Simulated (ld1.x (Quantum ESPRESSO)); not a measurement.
# californium (Cf) PAW: all-electron and pseudo phase curves

ld1.x (Quantum ESPRESSO) 7.5 input, shortened:

```
&input
   title='Cf', zed=98., rel=1, dft='PBE', iswitch=3,
   config='[Rn] 5f9 6d1 7s2 7p0'
 /
 &inputp
   pseudotype=3, lpaw=.true., tm=.true., lloc=-1, rcloc=1.60,
   nlcc=.true., new_core_ps=.true., rcore=1.65,
   which_augfun='PSQ', rmatch_augfun=1.30
 /
6
6S  1  0   2.00   0.00  1.65  1.70  0.0
7S  2  0   2.00   0.00  1.65  1.70  0.0
6P  2  1   6.00   0.00  2.60  2.80  0.0
7P  3  1   0.00   0.00  2.60  2.80  0.0
6D  3  2   1.00   0.00  3.50  3.70  0.0
6D  3  2   0.00   2.55  3.50  3.70  0.0
 &test
   configts(1)='6s2 6p6 6d1 7s2 7p0'
 /
```

The phase is arctan(r·u′/u) with u = r·R(r), unwrapped; energies in Ry, scanned from -6 to 5 Ry. A pole is an energy at which the radial function vanishes at the test radius. The pseudo phase is shifted by a multiple of π to meet the all-electron one at the reference energy, and phase errors are pseudo minus all-electron; the curves can meet again beyond the range given. Levels narrower than the energy grid can be missing from the lists of poles.

```json
{"channel": "s", "radius (bohr)": "3.99", "reference energy (Ry)": "-0.34", "poles, all-electron": "-4.40, 0.30, 4.08", "poles, pseudo": "-4.41, 0.29, 1.39, 4.15", "unbroken range about the reference energy with phases within 0.05 rad": "-4.4 to 1.2", "phase error 1 Ry above the reference energy (rad)": "-0.001"}
{"channel": "p", "radius (bohr)": "3.99", "reference energy (Ry)": "-0.08", "poles, all-electron": "-1.98, 1.30", "poles, pseudo": "-1.98, -1.73, 0.98, 3.38", "unbroken range about the reference energy with phases within 0.05 rad": "-1.7 to 0.7", "phase error 1 Ry above the reference energy (rad)": "-0.067"}
{"channel": "d", "radius (bohr)": "3.99", "reference energy (Ry)": "-0.13", "poles, all-electron": "0.14, 2.92", "poles, pseudo": "0.13, 2.92", "unbroken range about the reference energy with phases within 0.05 rad": "below 1.0", "phase error 1 Ry above the reference energy (rad)": "-0.023"}
```

The ghost test of this file was not conclusive. Its overlap operator is not positive definite in a basis up to 400 Ry (lowest eigenvalue p -0.34), so the file is unfit for use: the generalised eigenproblem breaks down once the basis is large enough, and its test numbers describe a broken file.

Phases in the p channel:

| E (Ry) | all-electron | pseudo |
| --- | --- | --- |
| -6.00 | 1.465 | 4.607 |
| -5.74 | 1.463 | 4.604 |
| -5.48 | 1.460 | 4.602 |
| -5.22 | 1.457 | 4.599 |
| -4.96 | 1.454 | 4.595 |
| -4.70 | 1.450 | 4.592 |
| -4.44 | 1.446 | 4.588 |
| -4.18 | 1.442 | 4.584 |
| -3.92 | 1.437 | 4.579 |
| -3.66 | 1.432 | 4.574 |
| -3.40 | 1.426 | 4.568 |
| -3.14 | 1.419 | 4.561 |
| -2.88 | 1.411 | 4.553 |
| -2.62 | 1.400 | 4.543 |
| -2.36 | 1.385 | 4.530 |
| -2.10 | 1.339 | 4.489 |
| -1.84 | -1.744 | 1.422 |
| -1.58 | -1.779 | -1.801 |
| -1.32 | -1.808 | -1.818 |
| -1.06 | -1.844 | -1.852 |
| -0.80 | -1.898 | -1.905 |
| -0.54 | -1.989 | -1.995 |
| -0.28 | -2.183 | -2.186 |
| -0.02 | -2.757 | -2.758 |
| 0.24 | -3.904 | -3.937 |
| 0.50 | -4.388 | -4.431 |
| 0.76 | -4.561 | -4.616 |
| 1.02 | -4.651 | -4.730 |
| 1.28 | -4.709 | -4.844 |
| 1.54 | -4.755 | -5.070 |
| 1.80 | -4.798 | -6.367 |
| 2.06 | -4.844 | -7.487 |
| 2.32 | -4.905 | -7.677 |
| 2.58 | -5.002 | -7.753 |
| 2.84 | -5.207 | -7.798 |
| 3.10 | -5.886 | -7.828 |
| 3.36 | -7.094 | -7.853 |
| 3.62 | -7.496 | -7.873 |
| 3.88 | -7.638 | -7.892 |
| 4.14 | -7.711 | -7.911 |
| 4.40 | -7.756 | -7.930 |
| 4.66 | -7.787 | -7.952 |
| 4.92 | -7.812 | -7.976 |

The calculation behind this took 1.4 s on one thread (processor not recorded).
